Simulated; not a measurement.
Results of a calculation; reference values are marked as such.
Cf4+, 94 electrons, occupied as [Rn] 5f8. Level of theory: scalar-relativistic Kohn-Sham, PBEsol, spin-unpolarised, spherical densities, point nucleus (a radial shooting solver on a logarithmic mesh with Libxc functionals).

X-ray form factor f0, the Fourier transform of the density (f0(0) = 94):

| sin(theta)/lambda (1/angstrom) | f0 (electrons) |
|---|---|
| 0.05 | 93.175 |
| 0.1 | 90.828 |
| 0.15 | 87.298 |
| 0.2 | 83.031 |
| 0.25 | 78.463 |
| 0.3 | 73.937 |
| 0.4 | 65.760 |
| 0.5 | 59.040 |
| 0.6 | 53.520 |
| 0.8 | 44.839 |
| 1 | 38.276 |
| 1.25 | 31.997 |
| 1.5 | 26.979 |
| 2 | 19.541 |

The run behind this took 0.19 s (wall time) on one thread (processor not recorded).
